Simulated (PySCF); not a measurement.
# GeAt at UHF-MP2

Computed with UHF-MP2; PySCF, scalar-relativistic core potentials, basis sets Ge cc-pVDZ-PP with ECP10, At cc-pVDZ-PP with ECP60.

For GeAt, the state is ²Π (doublet), unpaired electrons π ↑, the bond length is 2.641 Å and the harmonic wavenumber is 217 cm⁻¹. The force constant is 1.52 mdyn/Å and the rotational constant Be is 0.04421 cm⁻¹. The anharmonicity ωexe is 0.401 cm⁻¹, the vibration–rotation constant αe is 0.000121 cm⁻¹ and the well depth De to Ge + At is 2.51 eV. The dissociation energy D0 is 2.50 eV.

Correlated steps freeze 8 core orbitals. Correlated levels converge slowly with the basis: in double zeta they bind strong bonds too weakly, by up to about 1 eV, and carry superposition errors of some tenths. These are scalar-relativistic numbers at best; spin–orbit coupling would shift them, the dissociation energy most. The state was picked by a PBE0 search and need not be the measured ground state.
